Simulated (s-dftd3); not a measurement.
C2H5S, doublet, at a GFN2-xTB geometry; D3(op) for b97d run with s-dftd3 1.4.0.

The s-dftd3 input:
```
$ s-dftd3 mol.xyz --op b97d --json dftd3.json --noedisp --grad

# file mol.xyz
8

C      1.61539525     0.63943463    -0.03512315
C      0.21878868     0.89346518     0.00021965
S     -0.81137019    -0.79030408     0.02102048
H     -1.99136572    -0.17871072    -0.04841009
H     -0.12927624     1.36835515     0.91318129
H     -0.17336809     1.36397293    -0.89715921
H      2.16151512     0.45934979     0.87196639
H      2.10931445     0.43449933    -0.96648507
```

What the program printed (banner, timings and long lists left out):

```
-----------------------------------
 s i m p l e   D F T - D 3  v1.4.0
-----------------------------------

Optimized power damping: b97d-D3(op)
--------------------
   s6        1.0000
   s8        1.4686
   s9        0.0000
   a1        0.6000
   a1        2.5000
  alp       14.0000
 beta        0.0000
--------------------

Dispersion energy:      -2.0383378468131E-02 Eh

Gradient norm:           2.8997757361487E-03 Eh/a0
--------------------------------------------------
     #    Z           dE/dx      dE/dy      dE/dz
--------------------------------------------------
     1    6 C     9.898E-04  1.432E-04 -2.131E-05
     2    6 C    -1.195E-04  2.840E-04  1.525E-05
     3   16 S    -1.366E-03 -1.353E-03  3.365E-05
     4    1 H    -6.895E-04 -3.983E-04 -8.676E-06
     5    1 H    -1.912E-04  6.763E-04  4.949E-04
     6    1 H    -2.001E-04  6.850E-04 -4.740E-04
     7    1 H     7.939E-04 -1.528E-05  3.448E-04
     8    1 H     7.821E-04 -2.206E-05 -3.847E-04
--------------------------------------------------

Virial:
--------------------------------------------------
      component           x          y          z
--------------------------------------------------
          x       1.413E-02  3.588E-03 -1.680E-04
          y       3.588E-03  6.291E-03 -5.838E-06
          z      -1.680E-04 -5.838E-06  2.932E-03
--------------------------------------------------

[Info] JSON dump of results written to 'dftd3.json'
```
